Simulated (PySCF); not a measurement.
Nuclear quadrupole coupling in `[O]=[V]([O-])([OH])[OH]`

Species: H2O4V (charge -1 and singlet state).
Z-matrix (Å and degrees, PBE0-D3(BJ)/def2-TZVP geometry), rows numbered from 1:
```
O 
V   1  1.6103
O   2  1.6108  1  112.49
O   2  1.8474  1  109.48  3   120.21
O   2  1.8482  1  108.12  3  -121.19
H   4  0.9595  2  108.76  1  -141.11
H   5  0.9595  2  108.77  1   -17.35
```

Field gradients from the PBE0/pcSseg-2 density (PySCF, non-relativistic), principal values in atomic units, ordered |Vxx| ≤ |Vyy| ≤ |Vzz|:

```json
{"atom": "O1", "Vxx": "0.0694", "Vyy": "0.3756", "Vzz": "-0.4451"}
{"atom": "O3", "Vxx": "0.0687", "Vyy": "0.3749", "Vzz": "-0.4436"}
{"atom": "O4", "Vxx": "-0.4282", "Vyy": "-0.8665", "Vzz": "1.2947"}
{"atom": "O5", "Vxx": "-0.4269", "Vyy": "-0.8681", "Vzz": "1.2950"}
```

**Question.** Find the asymmetry η = (Vxx − Vyy)/Vzz and the couplings χ = eQV/h (234.96 MHz × Q in barn × V in au), with Q(17O) = −0.0256 b.

**Answer.** 
```
atom         environment  nucleus     η  χzz (MHz)  χxx (MHz)  χyy (MHz)
  O1  oxygen bonded to V      17O  0.69      2.677     -0.418     -2.259
  O3  oxygen bonded to V      17O  0.69      2.668     -0.413     -2.255
  O4     hydroxyl oxygen      17O  0.34      -7.79       2.58       5.21
  O5     hydroxyl oxygen      17O  0.34      -7.79       2.57       5.22
```

**Question.** What is Vzz at O5 in SI units (1 au = 9.71736 × 10²¹ V/m²)?

**Answer.** 1.2950 au = 12.584 × 10²¹ V/m².

**Question.** What couplings would deuterons (Q(2H) = 0.00286 b) have in place of the hydrogens, at this geometry?

**Answer.** 
| atom | bonded to | bond length (Å) | Vzz (au) | η | χzz (kHz) |
| --- | --- | --- | --- | --- | --- |
| H6 | O4 | 0.959 | 0.4863 | 0.03 | 327 |
| H7 | O5 | 0.960 | 0.4861 | 0.03 | 327 |

Geometry: PBE0-D3(BJ)/def2-TZVP; no solvent, vibrations or thermal averaging. The pcSseg-2 basis has no diffuse functions, a weakness for an anion.

The PBE0/pcSseg-2 NMR shielding run behind this (7 atoms in its input) took 53 s on one thread of Arm Neoverse N1, with a peak memory of 0.97 GiB. The host was shared, so the time is rough.
